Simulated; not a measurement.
Cost and result up the ladder for Cu(IH)(SMe) (C₄H₇CuN₂S) (15 atoms). Charge 0, multiplicity 1. Geometry: r2SCAN-D4/def2-SVP.

```xyz
15

C     0.2839    0.1569    0.8398
C     0.6035    1.8850    2.3080
C    -0.4284    1.1311    2.7859
C    -0.4504   -1.6464   -3.5211
Cu    0.4492   -0.9951   -0.6235
N     1.0087    1.2728    1.1368
N    -0.5958    0.1008    1.8797
S     0.6886   -2.3575   -2.2670
H     1.7641    1.5934    0.5418
H     1.0690    2.7853    2.7003
H    -1.0402    1.2446    3.6770
H    -1.2876   -0.6363    1.9554
H    -1.4965   -1.6303   -3.1760
H    -0.4047   -2.2797   -4.4212
H    -0.1635   -0.6245   -3.8160
```

The program on 4 threads of Arm Neoverse V2 on a shared host. Times are rough, and most runs start from the orbitals of an earlier one. PBE0-D4/def2-TZVP serves as the yardstick here, not as an exact answer. Differences are given only for rows in sets of like size (and for xTB, whose basis is part of the method), since another set adds its own error. Binding counts from free atoms at the same level (C triplet, Cu doublet, N quartet, S triplet, H doublet; other spins of the atoms weren't run), without zero-point energy or a counterpoise term.

LC-ωPBE has ω = 0.4 bohr⁻¹. HSE06 is defined as in plane-wave codes, on full-range PBE exchange. Correlated methods freeze 20 core orbitals. No other spin state of charge 0 was run.

Correlated methods converge slowly with the basis.

```tsv
level	functions	wall time
PBE-D4/def2-SVP	168	2.2 s
PBE0-D4/def2-SVP	168	3 s
PBE-D4/def2-TZVP (with forces)	310	5.5 s
LC-ωPBE/def2-TZVP	310	5.5 s
HSE06-D4/def2-TZVP	310	8 s
MP2/def2-TZVP	310	8.5 s
PBE0-D4/def2-TZVP	310	9 s
r2SCAN-D4/def2-TZVP	310	9 s
```

Problem. Estimate what each level gives for the binding energy per atom (eV).

Solution. 
| level | binding energy per atom (eV) | difference from PBE0-D4/def2-TZVP (eV) | remarks |
| --- | --- | --- | --- |
| PBE-D4/def2-SVP | 4.36 | – | – |
| PBE0-D4/def2-SVP | 4.22 | – | – |
| PBE-D4/def2-TZVP (with forces) | 4.29 | 0.13 | – |
| LC-ωPBE/def2-TZVP | 4.12 | -0.04 | – |
| HSE06-D4/def2-TZVP | 4.16 | 0.00 | – |
| MP2/def2-TZVP | 4.06 | -0.10 | test for broken spin undecided |
| PBE0-D4/def2-TZVP | 4.16 | 0.00 | – |
| r2SCAN-D4/def2-TZVP | 4.15 | -0.01 | – |
